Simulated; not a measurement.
A set of 12 reactions (substitution), with CCSD(T)/CBS values in kJ/mol:

| reaction | ΔE |
| --- | --- |
| `CSC1O[SiH2]1` + H₂S → `SC1O[SiH2]1` + CH₃SH | 15.8 |
| `CCC(=N)F` + `C[SiH2]O` → `C[SiH2]OC(=N)F` + `CC` | 24.2 |
| `CC(O)(O)Cl` + HI → `CC(O)(Cl)I` + H₂O | -3.0 |
| `O[SiH2]/C=C/[SiH3]` + H–F → `O[SiH2]/C=C/F` + SiH₄ | 67.5 |
| `CC([SiH3])CF` + H–F → `CC(F)[SiH3]` + `CF` | 69.5 |
| `C[Si](C)(N)O` + `O/C=C/[SiH3]` → `CO/C=C/[SiH3]` + `C[SiH](N)O` | 88.3 |
| `COCCO` + `CC(=O)O` → `COCCOC(C)=O` + H₂O | -1.2 |
| `COC(O)(O)S` + H₂S → `OC(O)(S)S` + CH₃OH | 32.4 |
| `COC(O)(O)S` + `[Cl][InH][SeH]` → `C[Se][InH][Cl]` + `OC(O)(O)S` | -42.0 |
| `CCSCF` + `[CH3][Al]([NH2])[SiH3]` → `C[NH][Al]([CH3])[SiH3]` + `CSCF` | 46.8 |
| `C[Si](C)(N)O` + `O[SiH](O)[SiH3]` → `CO[SiH](O)[SiH3]` + `C[SiH](N)O` | 104.0 |
| `C[CH2][Mg][O][SiH3]` + `O[SiH2]N[SiH3]` → `CO[SiH2]N[SiH3]` + `[CH3][Mg][O][SiH3]` | 35.0 |

Gas-phase electronic energies from the program, PBE0-D4/def2-TZVP geometries. CCSD(T)/CBS adds triple-zeta CCSD(T) − MP2 to the extrapolated MP2 energy (def2 sets, frozen cores). This one scheme is used for every species. Double bonds are as drawn, so ΔE can hold a change between cis and trans. DFT in def2-TZVPP. B3LYP here is the variant with VWN-RPA as its local correlation; programs differ in this. Elements past krypton have def2 core potentials. For I, In, Mg, Se outer-core shells are correlated without core-valence functions, which leaves a few kJ/mol of doubt a bond. Scalar relativity is left out up to krypton. Each species was taken in one conformer, which may not be the lowest.

(1) Give the mean, mean absolute and largest difference (level minus CCSD(T)/CBS, kJ/mol) for: PBE-D4, PBE0-D4, B3LYP-D4, ωB97X-V, B2PLYP, PBE, PBE0, B3LYP, HF/def2-TZVPP, MP2/def2-TZVPP, SCS-MP2/def2-TZVPP, CCSD/def2-TZVPP, CCSD(T)/def2-TZVPP, CCSD/CBS(def2). (Estimate.)

The largest T1 diagnostic in the set is 0.015, for `SC1O[SiH2]1` (customary mark 0.02).

CCSD(T)/CBS is a level of theory with its own doubt, and the functionals carry their triple-zeta basis error, so these figures describe this set and don't rank the functionals.

Results:

(1) The program gave:
| level | mean | mean absolute | largest |
| --- | --- | --- | --- |
| PBE-D4 | -3.9 | 5.8 | -17.5 |
| PBE0-D4 | -1.4 | 5.3 | -12.6 |
| B3LYP-D4 | -4.4 | 7.7 | -17.9 |
| ωB97X-V | -1.9 | 9.4 | 22.4 |
| B2PLYP | -2.6 | 7.2 | -16.1 |
| PBE | -4.3 | 8.1 | -23.2 |
| PBE0 | -1.7 | 7.2 | -17.8 |
| B3LYP | -4.9 | 11.7 | -28.5 |
| HF/def2-TZVPP | -3.0 | 17.9 | 43.5 |
| MP2/def2-TZVPP | 1.5 | 2.7 | 9.5 |
| SCS-MP2/def2-TZVPP | -1.0 | 3.1 | -5.8 |
| CCSD/def2-TZVPP | 0.7 | 5.6 | 19.7 |
| CCSD(T)/def2-TZVPP | 0.4 | 4.0 | 13.4 |
| CCSD/CBS(def2) | 0.3 | 1.7 | 6.4 |

Wall-clock times of runs on species here (2 to 18 atoms): PBE-D4/def2-TZVPP single point (42 runs), 0.2 to 6 s each on 2 to 4 threads, plus one NVIDIA H100 GPU for 2 of the runs; B3LYP-D4/def2-TZVPP single point (42 runs), 0.25 to 12 s each on 2 to 4 threads, plus one NVIDIA H100 GPU for 2 of the runs; PBE0-D4/def2-TZVP relaxation (42 runs), 0.6 s to 2.7 min each on 2 to 4 threads, plus one NVIDIA H100 GPU for 4 of the runs; PBE0-D4/def2-TZVP vibrational analysis (37 runs), 0.8 s to 5.1 min each on 2 to 4 threads, plus one NVIDIA H100 GPU for one of the runs. They ran on various AMD EPYC, Arm Neoverse and Intel Xeon processors (where recorded). Some hosts and some GPUs were shared, so the times are rough. The program was a development build.
